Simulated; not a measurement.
`BrC1O[SiH2]1` + H–F → `FC1O[SiH2]1` + HBr at 400 K and 1 bar (substitution at a C–Br bond).

Program: an electronic-structure code. Geometries: PBE0-D4/def2-TZVP. ΔE: electronic, gas phase. CCSD(T)/CBS is the MP2 limit (def2-TZVPP, def2-QZVPP) plus CCSD(T) − MP2 in def2-TZVPP, frozen cores. This one scheme is used for every species. For Br outer-core shells are correlated without core-valence functions, which leaves a few kJ/mol of doubt a bond. Scalar relativity is left out up to krypton.

| species | CCSD(T)/CBS energy (Eh) | H − E (kJ/mol) | S (J/(mol·K)) |
| --- | --- | --- | --- |
| `BrC1O[SiH2]1` | -2977.39659 | 122.5 | 333.2 |
| H–F | -100.39570 | 36.5 | 182.2 |
| `FC1O[SiH2]1` | -503.86425 | 126.2 | 307.4 |
| HBr | -2573.91920 | 27.6 | 207.2 |

H − E and S are ideal-gas, rigid-rotor, harmonic terms from PBE0-D4/def2-TZVP, for one conformer and one mirror image of each species. 1 Eh = 2625.50 kJ/mol, R = 8.31446 J/(mol·K).

**Question.** By hand: ΔE, ΔH, ΔS and ΔG.

**Answer.** ΔE = (-503.86425) + (-2573.91920) − (-2977.39659) − (-100.39570) = 0.00884 Eh = 23.2 kJ/mol. Δ(H − E) = 126.2 + 27.6 − 122.5 − 36.5 = -5.2, so ΔH = 18.0 kJ/mol. ΔS = 307.4 + 207.2 − 333.2 − 182.2 = -0.8 J/(mol·K). ΔG = 18.0 − 400 × (-0.8)/1000 = 18.3 kJ/mol.

**Question.** By hand: the equilibrium constant, and the temperature at which ΔG would vanish if ΔH and ΔS stayed fixed.

**Answer.** log₁₀ K = −ΔG/(RT ln 10) = -2.4. ΔH and −TΔS have one sign here, so there is no such temperature. One of them is within its doubt of zero, so this could turn.

The number of gas molecules stays the same, so ΔS is small and ΔH decides. A doubt of 5 kJ/mol in ΔE shifts log₁₀ K by 0.7 here. Other conformers and mirror images would add mixing entropy, several J/(mol·K) or more a flexible species. These are equilibria of isolated gas molecules and say nothing of rates. Largest T1 diagnostic: 0.015 (customary marks: 0.02 for closed shells, 0.045 for open ones).

Wall times of runs on species here (2 to 7 atoms): PBE0-D4/def2-TZVPP single point (4 runs), 0.15 to 2.9 s each; CCSD(T)/def2-QZVPP single point (2 runs), 0.75 to 6.5 s each; PBE0-D4/def2-TZVP relaxation (4 runs), 0.76 to 31 s each; MP2/def2-QZVPP single point (2 runs), 13 to 17 s each; CCSD(T)/def2-TZVPP single point (4 runs), 0.25 to 87 s each; PBE0-D4/def2-TZVP vibrational analysis (4 runs), 1.2 s to 1.8 min each. They ran on 2 threads of various AMD EPYC and Arm Neoverse processors (where recorded). Some hosts were shared, and the program was a development build.
